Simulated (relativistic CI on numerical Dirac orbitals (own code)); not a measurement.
**Line list: Electric-dipole lines, Pu IV**

Method of calculation: Dirac-Coulomb-Breit CI, separate exchange-only KLI orbitals for each configuration, a model potential for QED, valence Slater integrals scaled by 0.85, P86 correlation estimate, and configurations built on the next ion tied to the tabulated ionisation energy (semi-empirical) (own radial code, finite nucleus).

Configurations in the expansion (outside the closed core [Rn]): 5f5, 5f4.6d, 5f4.7s, 5f4.7p, 5f4.7d, 5f4.8s, 5f4.6f, 5f4.7f, 5f3.6d.7s, 5f4.5g, 5f3.7s2, 5f4.8p, 5f3.7s.7p. Levels of other configurations are missing.

```
λ vac (Å)              Lower                 Upper   A (s⁻¹)        gf  Branching (%)
   1463.2    5f5 6H°_5/2 [1]   5f4.6d 6G_3/2 [281]  1.13e+08  1.45e-01           62.4
   1518.1    5f5 6H°_5/2 [1]   5f4.6d 4F_3/2 [254]  1.87e+08  2.58e-01           69.8
   1558.9    5f5 6H°_7/2 [2]   5f4.6d 4G_5/2 [266]  9.35e+07  2.04e-01           58.4
   1620.2    5f5 6H°_5/2 [1]   5f4.6d 6H_5/2 [212]  7.04e+07  1.66e-01           91.8
   1647.0    5f5 6H°_5/2 [1]   5f4.6d 4D_3/2 [206]  7.19e+07  1.17e-01           57.5
   1660.1    5f5 6H°_9/2 [3]   5f4.7s 6I_9/2 [251]  6.52e+07  2.70e-01           71.1
   1688.1    5f5 6H°_9/2 [3]   5f4.6d 6G_7/2 [242]  4.24e+07  1.45e-01           31.0
   1692.7    5f5 6H°_7/2 [2]   5f4.6d 6H_7/2 [215]  6.79e+07  2.33e-01           62.5
   1695.9    5f5 6F°_7/2 [8]   5f4.6d 6F_5/2 [290]  9.03e+07  2.34e-01           46.5
   1701.1    5f5 6H°_7/2 [2]   5f4.6d 6H_7/2 [211]  9.37e+07  3.25e-01           71.3
   1701.7    5f5 6H°_9/2 [3]   5f4.6d 6G_9/2 [237]  3.72e+07  1.61e-01           42.5
   1715.8   5f5 6H°_13/2 [9]  5f4.6d 4K_13/2 [286]  6.22e+07  3.84e-01           59.9
   1719.5   5f5 6H°_13/2 [9]  5f4.6d 6H_13/2 [283]  7.09e+07  4.40e-01           68.6
   1720.4   5f5 6H°_11/2 [7]  5f4.6d 6H_11/2 [258]  1.08e+08  5.76e-01           61.7
   1742.5    5f5 6H°_5/2 [1]   5f4.6d 6H_5/2 [175]  1.56e+08  4.25e-01           88.7
   1755.9   5f5 6H°_11/2 [7]  5f4.6d 6H_11/2 [243]  8.03e+07  4.45e-01           61.7
   1760.6   5f5 6H°_13/2 [9]  5f4.6d 2I_13/2 [267]  6.31e+07  4.10e-01           62.3
   1762.4    5f5 6H°_9/2 [3]   5f4.6d 6H_9/2 [218]  1.01e+08  4.71e-01           66.7
   1765.0    5f5 6H°_7/2 [2]   5f4.6d 6H_7/2 [191]  4.09e+07  1.53e-01           66.1
   1774.4    5f5 6H°_7/2 [2]   5f4.6d 6I_7/2 [187]  3.66e+07  1.38e-01           60.1
   1775.2    5f5 6F°_5/2 [5]   5f4.6d 6F_5/2 [230]  8.28e+07  2.35e-01           50.1
   1776.9  5f5 6H°_15/2 [10]  5f4.6d 2L_15/2 [279]  3.27e+07  2.48e-01           55.2
   1786.4    5f5 6F°_3/2 [4]   5f4.6d 6F_5/2 [224]  5.49e+07  1.58e-01           43.7
   1787.3   5f5 6H°_13/2 [9]  5f4.6d 4K_13/2 [259]  5.46e+07  3.66e-01           60.5
   1790.5    5f5 6H°_5/2 [1]   5f4.6d 4G_5/2 [162]  6.76e+07  1.95e-01           74.4
   1820.5   5f5 6F°_9/2 [11]  5f4.6d 6G_11/2 [275]  1.01e+08  6.04e-01           67.8
   1821.8    5f5 6H°_9/2 [3]   5f4.6d 4H_9/2 [203]  2.89e+07  1.44e-01           38.9
   1822.7    5f5 6F°_7/2 [8]   5f4.6d 6G_7/2 [242]  5.24e+07  2.09e-01           38.4
   1837.1  5f5 6H°_15/2 [10]  5f4.6d 6H_15/2 [261]  6.02e+07  4.88e-01           87.8
   1886.0    5f5 6F°_5/2 [5]   5f4.6d 4G_7/2 [202]  5.73e+07  2.44e-01           52.8
```

Terms are leading LS components. Brackets give the number of a level in order of energy, since labels repeat. The list gives strong lines, with weight on those to low levels, without configurations that were not tied to measured data, without lines whose two gauges differ by over a factor of 2.5, among the lowest 300 of 9183 levels, so that lines to higher ones, which can be the strongest, are missing, and without lines across small gaps between configurations, and without 10 lines that miss the measured interval by over 3.5 %, start from a term whose rates miss tabulated ones by over 60 %, have gauges far apart or, lacking measured levels, span too small a gap for the errors found; lines with a level outside our table were not tested and can miss by more. Levels whose partners in the same complex of configurations lie outside the list can be far off, and so can their lines. Rates are taken at the computed energies, electric ones in the length gauge.

Configurations that consist of the next ion and one excited electron were tied to the tabulated ionisation energy; Rydberg ones are usually within 1,000 to 3,000 cm⁻¹ and the lowest ones within about 6,000 (9,000 in d shells), while levels on excited terms of the next ion carry the error of that term, and the other configurations can be misplaced by 10,000 cm⁻¹ or more. Rates follow the energies as ν³ (E1, M1) or ν⁵ (E2), so rates, branching and lifetimes can be off by large factors. The fine structure of a lone outer electron comes out too small, for d and f at times inverted, and misplaced configurations move strength between like terms.

LS names give the leading component of a level, which can be under half, so a name can repeat, a term be missing and a line seem to break the LS rules.

Cost: the run behind this took 23 s of wall time on one thread (processor not recorded).
